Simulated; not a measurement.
Reactions of Cl$_{3}$HOSi (`O[Si](Cl)(Cl)Cl`).

Program: an electronic-structure code. Geometries: PBE0-D4/def2-TZVP. ΔE: electronic, gas phase. CCSD(T)/CBS is the MP2 limit (def2-TZVPP, def2-QZVPP) plus CCSD(T) − MP2 in def2-TZVPP, frozen cores. This one scheme is used for every species. Each species was taken in one conformer, which may not be the lowest.

Task: Order these by ΔE at CCSD(T)/CBS, lowest first. (An estimate is asked.)
A. `O[Si](Cl)(Cl)Cl` + NH₃ → `N[Si](Cl)(Cl)Cl` + H₂O
B. `O[Si](Cl)(Cl)Cl` + `O[Si](F)(F)F` → `F[Si](F)(F)O[Si](Cl)(Cl)Cl` + H₂O
C. `O[Si](Cl)(Cl)Cl` + `O[SiH3]` → `[SiH3]O[Si](Cl)(Cl)Cl` + H₂O
D. `O[Si](Cl)(Cl)Cl` + CH₃NH₂ → `CN[Si](Cl)(Cl)Cl` + H₂O

Result: C (-0.25 eV), B (-0.14 eV), D (+0.30 eV), A (+0.38 eV).

Largest T1 diagnostic: 0.011, for `O[Si](F)(F)F`.

Wall times of runs on species here: PBE0-D4/def2-TZVP vibrational analysis (9 runs), 0.8 s to 2.7 min each. They ran on 2 to 8 threads of AMD EPYC 7R13 or Arm Neoverse V2 (where recorded), plus one NVIDIA H100 GPU for one of the runs. Some shared hosts and GPUs; development build.
